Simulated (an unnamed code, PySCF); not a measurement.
Gas-phase reaction R1 + R2 → P1, each structure at its B3LYP-D3(BJ)/def2-TZVP stationary point, reached from a drawn start (curvature not checked).
P1, CH4O2 (SMILES C=O.O) (charge 0, multiplicity 1):
```csv
atom,x (Å),y (Å),z (Å)
C,-0.0635,0.0419,1.2683
O,1.1368,0.1017,1.2804
H,-0.6033,-0.9204,1.3421
H,-0.6969,0.9434,1.1891
O,-0.2302,0.1351,-1.5474
H,-0.2402,-0.5516,-2.2222
H,0.6974,0.2498,-1.3102
```
R1: CH2O (SMILES C=O), charge 0, multiplicity 1.
R2: H2O (SMILES O), charge 0, multiplicity 1.

P less R. No zero-point or thermal terms. One arrangement of each flexible species, with no search for the lowest. No counterpoise correction.

Cores are frozen in the correlated methods. CBS(a, b) extrapolates the correlation energy as X⁻³ and adds the Hartree–Fock energy of set b.

Codes used: the unnamed code with Gaussian orbitals; PySCF for the D3/D4 terms. Each number belongs to the level named beside it.

```tsv
level	reaction energy (kcal/mol)
PBE-D3(BJ)/def2-TZVPPD	-3.13
BLYP/def2-TZVPPD	-1.44
revPBE/def2-TZVPPD	-0.99
B3LYP-D4/def2-TZVPPD	-2.98
PBE0/def2-TZVPPD	-2.47
B2PLYP/def2-TZVPPD	-2.47
MP2/aug-cc-pVTZ	-3.21
CCSD(T)/aug-cc-pVQZ	___
CCSD(T)/CBS(aug-cc-pVTZ, aug-cc-pVQZ)	___
```

### Question
Complete the blanks.

### Answer

- CCSD(T)/aug-cc-pVQZ, reaction energy (kcal/mol): -3.11
- CCSD(T)/CBS(aug-cc-pVTZ, aug-cc-pVQZ), reaction energy (kcal/mol): -3.09
